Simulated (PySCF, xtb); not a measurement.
Al2(mu-OMe)2(Cl)4 (C2H6Al2Cl4O2), SMILES C[O][Al]([Cl])[Cl].C[O][Al]([Cl])[Cl] (of the two monomers; the molecule is their bridged dimer), neutral, multiplicity 1. One conformer was computed; it need not be the lowest.

Harmonic wavenumbers (cm⁻¹) from xtb 6.7.1 with GFN2-xTB at its own minimum, in rising order: 8, 25, 34, 49, 62, 81, 89, 95, 101, 120, 124, 137, 233, 253, 258, 280, 365, 390, 416, 421, 512, 535, 614, 634, 1050, 1079, 1132, 1135, 1138, 1139, 1409, 1410, 1460, 1461, 1468, 1468, 2974, 2976, 2980, 2980, 2982, 2984.

Q: What does PBE-D3(BJ)/def2-SVP (PySCF) give at its own minimum? (The exact figures need the calculation; the answer reports its results.)

A: 37, 56, 68, 78, 96, 99, 103, 119, 130, 134, 138, 179, 238, 280, 291, 294, 416, 422, 534, 535, 589, 612, 615, 658, 1059, 1109, 1138, 1138, 1167, 1167, 1413, 1415, 1421, 1421, 1428, 1429, 2974, 2975, 3081, 3081, 3083, 3083. Paired by order, the mean absolute difference is 37 cm⁻¹ and the zero-point energies are 55.8 and 57.6 kcal/mol.
